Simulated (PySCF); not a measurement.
Give a PBE0-D3(BJ)/def2-SVP geometry of Ru(NH3)2(CO)3, `[NH3]->[Ru](<-[NH3])(<-[C-]#[O+])(<-[C-]#[O+])<-[C-]#[O+]`. (Singlet state.)

```xyz
15
C3H6N2O3Ru angstrom
Ru     0.4634   -0.0044    0.2465
N     -1.6537   -0.0304    0.9071
H     -2.1544   -0.8736    0.6314
H     -2.1926    0.7731    0.5883
H     -1.6612   -0.0047    1.9261
N     -0.3452    0.0086   -1.9760
H     -1.2605   -0.3976   -2.1650
H      0.3211   -0.5274   -2.5293
H     -0.3517    0.9520   -2.3585
C      2.2295    0.0080   -0.2803
O      3.3256    0.0105   -0.6381
C      0.6884    1.6692    1.0847
O      0.8909    2.5942    1.7533
C      0.7247   -1.6673    1.0908
O      0.9430   -2.5865    1.7630
```

Any rigid rotation of these coordinates is as good. Atoms count from 1 in this order. The N–Ru distances run from 2.218 Å (Ru1–N2) to 2.365 Å (Ru1–N6), a spread of 0.147 Å. The C–Ru distances run from 1.843 Å (Ru1–C10) to 1.885 Å (Ru1–C12), a spread of 0.042 Å. Ru1 (ruthenium bonded to 3 C and 2 N) is trigonal bipyramidal (τ5 = (β − α)/60° = 0.91 from the two widest angles, 179.2° and 124.6° (0 for a square pyramid, 1 for a trigonal bipyramid)). N2 (nitrogen bonded to Ru and 3 H) is distorted tetrahedral (angles from 106.7° to 113.7°).

Bonds between heavy atoms (Å): Ru1–N2 2.218, Ru1–N6 2.365, Ru1–C10 1.843, Ru1–C12 1.885, Ru1–C14 1.883, C10–O11 1.153, C12–O13 1.159, C14–O15 1.159.

Method: PBE0-D3(BJ)/def2-SVP geometry optimisation, gas phase, def2 core potentials past Kr in PySCF 2.14.0.

No frequency check.

Time and hardware: the PBE0-D3(BJ)/def2-SVP geometry optimisation behind this (15 atoms in its input) took 4.9 min (wall time) on one thread of Arm Neoverse V1, with a peak memory of 0.72 GiB. The host was shared with other jobs.
